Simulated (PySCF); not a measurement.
Ions at one geometry of [Bi(ox)]+

PySCF 2.14.0, RKS PBE0, Bi def2-SVP with ECP60, O def2-SVP, C def2-SVP; non-relativistic Hamiltonian with scalar-relativistic core potentials where named; density fitting; no spin-orbit coupling; singlets restricted, open shells unrestricted. The geometry is relaxed for charge +1, singlet, vacuum:

```xyz
7

Bi    0.0000    0.0000   -0.6431
O     1.3437    0.0000    0.9116
O    -1.3437    0.0000    0.9116
C     0.7748    0.0000    2.1694
C    -0.7748    0.0000    2.1694
O     1.4265    0.0000    3.1506
O    -1.4265    0.0000    3.1506
```

Energies count from the relaxed state; an electron taken off or put on is at rest in vacuum. Charges and spins are Mulliken's.

| state | energy (eV) | spin squared | charge on Bi1 (e) | spin on Bi1 (e) | dipole about the centre of mass (D) |
| --- | --- | --- | --- | --- | --- |
| charge +1, singlet, vacuum | 0.00 | 0.00 | 1.52 | 0.00 | 6.84 |
| charge +2, doublet, vacuum | 15.17 | 0.76 | 1.82 | -0.03 | 0.17 |

**Question.** What does the state charge 0, doublet, vacuum give?

**Answer.** energy (eV) -8.53, spin squared 0.75, charge on Bi1 (e) 0.90, spin on Bi1 (e) 0.92, dipole about the centre of mass (D) 7.37.

With an electron taken off (doublet) the charges change, summed by element, by Bi +0.30 e, O +0.49 e, C +0.21 e. The vertical ionisation energy is 15.17 eV, against −ε(HOMO) = 13.05 eV of the relaxed state. The level lies 2.1 eV too high, as is usual for semilocal functionals and global hybrids, which keep a self-interaction error.

With an electron put on (doublet) the charges change, summed by element, by Bi -0.62 e, O -0.32 e, C -0.05 e. The vertical electron affinity is 8.53 eV, against −ε(LUMO) = 10.56 eV of the relaxed state.

Open shells may have lower solutions than those found.

Timing: 4 timed runs behind this (inputs of 7 atoms) took 3.8 to 26 s of wall time each, on 2 threads of Arm Neoverse V1. The hosts were shared with other jobs.
